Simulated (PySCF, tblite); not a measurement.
Species: C4HF3O2.
Bonds: O1–C2 (double), C2–O3, C2–C4, C4–C5 (triple), C5–C6, C6–F7, C6–F8, C6–F9. Hydrogens: H10 on O3.

Computed with GFN2-xTB (tblite), gas phase: Langevin dynamics at 600 K from the optimised GFN2-xTB geometry, time step 0.5 fs, friction 0.01 fs⁻¹, 2000 steps. Over the second half of the run the saved frames average 529 K.

Frame at 250 fs, instantaneous temperature 498 K:
```
atom  x, y, z in Å
O1     -2.665   -0.350   -1.035
C2     -1.951   -0.494   -0.120
O3     -2.311   -0.505    1.171
C4     -0.562   -0.342   -0.056
C5      0.638   -0.043    0.016
C6      2.057    0.330    0.133
F7      2.580    1.145   -0.888
F8      2.821   -0.778    0.095
F9      2.248    1.017    1.217
H10    -3.331   -0.494    1.252
```

Frame at 425 fs, instantaneous temperature 397 K:
```
atom  x, y, z in Å
O1     -2.840   -0.508   -0.815
C2     -2.082   -0.472    0.103
O3     -2.446   -0.392    1.345
C4     -0.651   -0.388   -0.009
C5      0.525   -0.083   -0.191
C6      2.019   -0.232   -0.200
F7      2.342    0.175   -1.427
F8      2.228   -1.517   -0.187
F9      2.835    0.479    0.703
H10    -3.450   -0.216    1.533
```

Frame at 625 fs, instantaneous temperature 448 K:
```
atom  x, y, z in Å
O1     -2.808   -0.724   -0.496
C2     -2.026   -0.649    0.367
O3     -2.327   -0.364    1.643
C4     -0.625   -0.623    0.373
C5      0.550   -0.355    0.196
C6      2.032   -0.309    0.021
F7      2.460    0.550   -0.987
F8      2.298   -1.550   -0.467
F9      2.873   -0.147    1.092
H10    -3.222   -0.041    1.691
```

Frame at 800 fs, instantaneous temperature 443 K:
```
atom  x, y, z in Å
O1     -3.072   -0.629   -0.227
C2     -2.298   -0.347    0.644
O3     -2.647    0.017    1.881
C4     -0.797   -0.308    0.592
C5      0.289    0.213    0.311
C6      1.745    0.263    0.363
F7      2.213    1.083   -0.605
F8      2.193   -1.025    0.074
F9      2.387    0.583    1.497
H10    -3.633    0.108    2.075
```

Frame at 1000 fs, instantaneous temperature 602 K:
```
atom  x, y, z in Å
O1     -3.250   -0.048   -0.789
C2     -2.774    0.339    0.207
O3     -3.276    1.079    1.136
C4     -1.364    0.152    0.557
C5     -0.226    0.074    0.947
C6      1.282    0.299    0.944
F7      1.553    1.225    0.006
F8      1.836   -0.871    0.549
F9      1.953    0.692    2.014
H10    -4.116    1.396    0.807
```

Question: What do single points at PBE0/pcSseg-1 (PySCF, gas phase) give on these frames?

Answer: 
```json
{"t (fs)": "250", "GFN2-xTB E above start (eV)": "0.49", "DFT E above lowest frame (eV)": "0.07", "HOMO (eV)": "-9.18", "LUMO (eV)": "-2.43", "dipole (D)": "2.78"}
{"t (fs)": "425", "GFN2-xTB E above start (eV)": "0.68", "DFT E above lowest frame (eV)": "0.33", "HOMO (eV)": "-8.78", "LUMO (eV)": "-2.25", "dipole (D)": "2.71"}
{"t (fs)": "625", "GFN2-xTB E above start (eV)": "0.59", "DFT E above lowest frame (eV)": "0.22", "HOMO (eV)": "-9.30", "LUMO (eV)": "-2.50", "dipole (D)": "2.54"}
{"t (fs)": "800", "GFN2-xTB E above start (eV)": "0.44", "DFT E above lowest frame (eV)": "0.11", "HOMO (eV)": "-9.18", "LUMO (eV)": "-2.74", "dipole (D)": "3.14"}
{"t (fs)": "1000", "GFN2-xTB E above start (eV)": "0.44", "DFT E above lowest frame (eV)": "0.00", "HOMO (eV)": "-9.12", "LUMO (eV)": "-2.12", "dipole (D)": "2.91"}
```

The two levels order the frames alike by energy but for pairs within 0.08 eV at one level; measured from each level's lowest frame they differ by 0.11 eV at most. The HOMO–LUMO gap runs from 6.44 to 7.00 eV. These are instantaneous structures, not minima.

Question: And the isotropic GIAO shieldings (ppm) from the same runs?

Answer: 
```csv
atom,250 fs,425 fs,625 fs,800 fs,1000 fs,mean,range
O1,-99.3,-115.1,-95.1,-115.1,-79.7,-100.9,35.4
C2,38.3,35.0,39.1,31.9,39.4,36.7,7.5
O3,96.2,117.1,115.9,109.3,140.3,115.8,44.1
C4,103.4,100.8,104.0,86.8,98.1,98.6,17.2
C5,100.9,100.3,100.2,100.7,103.8,101.2,3.6
C6,60.1,58.6,53.0,57.2,59.0,57.6,7.1
F7,194.8,229.9,205.3,236.5,205.3,214.4,41.7
F8,227.5,221.6,192.8,177.0,222.6,208.3,50.5
F9,240.6,209.6,213.2,224.3,246.2,226.8,36.6
H10,24.1,23.3,26.1,24.0,26.0,24.7,2.8
```

The cost below is that of the whole dynamics run. The run took 30 s on an Intel Xeon at 2.50 GHz with one thread, shared host with 64 logical CPUs at a one-minute load of 59, and the process peaked at 0.18 GiB of memory.
